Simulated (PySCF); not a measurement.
Species: Au(SPMe3)(OH), C₃H₁₀AuOPS (singlet state).
Bonds: Au1–S2, Au1–O16, S2–P3, P3–C4, P3–C5, P3–C6. Hydrogens: H7, H8, H9 on C4; H10, H11, H12 on C5; H13, H14, H15 on C6; H17 on O16.

Computed, not measured: PySCF, PBE0-D3(BJ)/def2-SVP geometry optimisation, gas phase, def2 core potentials past Kr.

(1) How far are the bound atoms from Au1?

(2) What is the shape at Au1?

(3) What are the other bond lengths?

(4) Give some angles away from the centre.

(5) What are the rotational constants (commonest isotopes, rigid rotor)?

Results:

(1) 2 atoms: O16 1.972 Å, S2 2.337 Å. The nearest atom not counted as bound is H17, at 2.44 Å.

(2) Almost linear: angle 175.9°.

(3) S2–P3 2.011 Å; P3–C4, P3–C5, P3–C6 1.811 Å; C4–H7 and 8 like bonds 1.100 Å; O16–H17 0.964 Å.

(4) Au1–S2–P3 95.2°, S2–P3–C4 113.4°, S2–P3–C5 109.3°, C4–P3–C5 106.6°.

(5) A = 2402, B = 541.2, C = 506.0 MHz: a near-prolate asymmetric top.

Point group: C1 (no symmetry element, even within 0.4 Å). Charge 0, singlet. Stationary, but not proved a minimum.

Time: 6.0 min; peak memory 0.76 GiB. Hardware: one thread, Arm Neoverse V2 (aarch64), no GPU, shared host with 32 logical CPUs at a one-minute load of 12. That covers the optimisation of the geometry.
